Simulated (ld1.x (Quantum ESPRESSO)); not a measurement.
# Pseudopotential generation for technetium: TM, PBEsol, scalar-relativistic.

ld1.x (Quantum ESPRESSO) 7.5 was run on this input:

```
&input
   title='Tc', zed=43., rel=1, dft='PBESOL', iswitch=3,
   config='[Kr] 4d5 5s1.75 5p0.25',
   nld=3, rlderiv=2.30, eminld=-7.0, emaxld=5.0, deld=0.02
 /
 &inputp
   pseudotype=2, tm=.true., lloc=-2, rcloc=0.80,
   nlcc=.true., rcore=0.80,
   file_pseudopw='Tc.UPF', file_wfcaegen='ae.wfc', file_wfcncgen='nc.wfc', file_beta='beta', file_chi='chi'
 /
3
4S  1  0   2.00   0.00  1.05  1.05  0.0
4P  2  1   6.00   0.00  1.60  1.60  0.0
4D  3  2   5.00   0.00  2.10  2.10  0.0
 &test
   configts(1)='4s2 4p6 4d5 5s1.75 5p0.25'
 /
```

Command:

```bash
ld1.x < Tc.in > Tc.out
```

Output (shortened: banner, matrices, multipoles, cross overlaps and the repeated all-electron block are left out):

```
[... start of the log left out ...]
     Warning: convergence not achieved
     Computing logarithmic derivative in   2.29922
     Computing the partial wave expansion
     R is outside the sphere for l=    0 j= 0.00
     R is outside the sphere for l=    1 j= 0.00
     R is outside the sphere for l=    2 j= 0.00

     ---------------------- Testing the pseudopotential ----------------------

     Tc
     scalar relativistic calculation

     atomic number is 43.00   valence charge is 15.00
     dft =PBESOL   lsd =0 sic =0 latt =0  beta=0.20 tr2=1.0E-14
     mesh =1231 r(mesh) = 100.86670 xmin = -7.00 dx = 0.01250

     n l     nl             e AE (Ry)        e PS (Ry)    De AE-PS (Ry)
     1 0     4S   1( 2.00)       -5.41699       -4.48159       -0.93540  !
     2 1     4P   1( 6.00)       -3.35795       -2.40330       -0.95465  !
     3 2     4D   1( 5.00)       -0.51691       -0.00000       -0.51691  !
     2 0     5S   1( 1.75)       -0.39180       -0.00000       -0.39180  !
     3 1     5P   1( 0.25)       -0.11600       -0.00000       -0.11600  !

     eps = 1.1E-05  iter =201

     Etot =   -8566.620448 Ry,   -4283.310224 Ha, -116554.808921 eV
     Etotps =  -154.811910 Ry,     -77.405955 Ha,   -2106.323334 eV

     Ekin =      45.957950 Ry,      22.978975 Ha,     625.289766 eV
     Encl =    -336.235581 Ry,    -168.117791 Ha,   -4574.718139 eV
     Ehrt =     128.499254 Ry,      64.249627 Ha,    1748.321412 eV
     Ecxc =     -26.127966 Ry,     -13.063983 Ha,    -355.489089 eV
     (Ecc =      -7.052995 Ry,      -3.526497 Ha,     -95.960885 eV)
     Epseu=      33.094434 Ry,      16.547217 Ha,     450.272716 eV

     ---------------------- End of pseudopotential test ----------------------
```

The run took about 2.3 s on one core of a shared server CPU.
